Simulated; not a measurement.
The numbers below are computed, except where a source is named.
Correlation energies from several functionals, in hartree. Species: Cd2+ [Kr] 4d10; No2+ [Rn] 5f14; Sb39+ [Ne] 3s2. Code: a radial shooting solver on a logarithmic mesh with Libxc functionals. Model: non-relativistic Kohn-Sham, r2SCAN, spin-polarised, spherical densities, point nucleus; meta-GGA in the generalised Kohn-Sham scheme. Every spin shell is full or empty, so the densities are truly spherical. Functionals are evaluated on that one density, not self-consistently.

| functional | Cd2+ | No2+ | Sb39+ |
|---|---|---|---|
| PW92 | -4.4738 | -10.914 | -1.4968 |
| VWN5 | -4.4937 | -10.956 | -1.5019 |
| Wigner | -2.4783 | -5.4576 | -0.66616 |
| Chachiyo | -4.4149 | -10.804 | -1.4869 |
| PBE | -2.4946 | -6.5866 | -0.50493 |
| PBEsol | -2.8184 | -7.3246 | -0.61074 |
| LYP | -2.3670 | -5.6083 | -0.60708 |
| P86 | -2.8181 | -7.3627 | -0.84095 |
| PW91 | -2.6951 | -7.0425 | -0.62213 |
| AM05 | -4.1684 | -10.342 | -1.3530 |
| OP (B88) | -2.3104 | -5.5391 | -0.59954 |
| TPSS | -2.4964 | -6.5829 | -0.51016 |
| revTPSS | -2.5244 | -6.6275 | -0.51692 |
| r2SCAN | -2.4871 | -6.6455 | -0.53188 |
| B95 | -3.0342 | -8.2396 | -0.82119 |

Cost: 3 timed runs behind this needed 0.16 to 0.47 s of wall time each, on one thread (processor not recorded).
